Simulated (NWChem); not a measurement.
|  | SMILES | formula | geometry optimised at |
|---|---|---|---|
| A | S[Te]I | HTeSI | PBE0/def2-SVP |
| B | [Se](F)O | HSeOF | PBE0/def2-SVP |
| C | [SH][Cd][I] | CdHSI | PBE0/def2-SVP |
| D | [Be]([I])[SH] | BeHSI | PBE0/def2-SVP |

### Question
Rank by lowest singlet excitation energy, lowest first, as NWChem gives it at CAM-B3LYP/def2-SVPD, TDA; def2 core potentials past Kr. Flexible species stand in one conformer each, which need not be the lowest.

### Answer
A (2.29 eV), B (3.36 eV), C (4.34 eV), D (5.30 eV)
